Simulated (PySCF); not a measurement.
## Ce(II) with different ligands

Computed with PySCF 2.14.0, PBE0, def2-SVP on the ligands, density fitting, scalar-relativistic core potentials, no spin-orbit coupling, vacuum. The metal has lcecp-0-SVP with ECP48. Each complex is relaxed within the symmetry of a template of the same shape. Distances are means of the shortest metal–ligand contacts, charges and spins Mulliken's; removal energies are rigid, with the ligand's formal charge and no counterpoise, so too large; for an anion taken off a cation in vacuum most of it is the attraction of opposite charges, and multiply charged cations can part far more cheaply with an electron moved from ligand to metal. lcecp potentials hold a fixed number of 4f electrons in the core, out of states, spins and gaps. Ligands: MeCN acetonitrile.

| complex | point group | M–first ligand (Å) | charge on M (e) | removal of one first-named ligand (eV) | strongest infrared band, degenerate modes summed (cm⁻¹) | unstable modes (below −25 cm⁻¹) |
| --- | --- | --- | --- | --- | --- | --- |
| [Ce(H2CO)]2+ | C2v | 2.433 | 1.77 | 2.43 | 1763 | 0 |
| [Ce(PH3)]2+ | C3v | 3.241 | 1.69 | 1.79 | – | 0 |
| [Ce(NH3)]2+ | C3v | 2.674 | 1.75 | 2.46 | 3512 | 0 |
| [Ce(CO)]2+ | C∞v | 2.963 | 1.85 | 0.94 | 2380 | 0 |
| [Ce(HCN)]2+ | C∞v | 2.609 | 1.80 | 2.25 | 2242 | 0 |
| [Ce(MeCN)]2+ | C3v | 2.535 | 1.75 | 2.91 | 2361 | 0 |

Question: A further member has point group C2v, M–first ligand (Å) 2.514, charge on M (e) 1.79, removal of one first-named ligand (eV) 2.26, strongest infrared band, degenerate modes summed (cm⁻¹) 570, unstable modes (below −25 cm⁻¹) 0. Which complex is it?

Answer: [Ce(H2O)]2+. Other answers can fit too; this one was computed.

One start shape was tried for each, so a minimum needn't be the lowest isomer. Oxidation states forced by the potential, rare, strongly oxidising or of another configuration in reality: [Ce(H2CO)]2+, [Ce(PH3)]2+, [Ce(H2O)]2+, [Ce(NH3)]2+, [Ce(CO)]2+, [Ce(HCN)]2+, [Ce(MeCN)]2+.

Time and hardware: 28 timed runs behind this (inputs of 3 to 7 atoms) took 0.1 to 44 s of wall time each (median 6.9 s), on 2 threads of various Arm Neoverse and Intel Xeon processors. The hosts were shared with other jobs, which can slow a run.
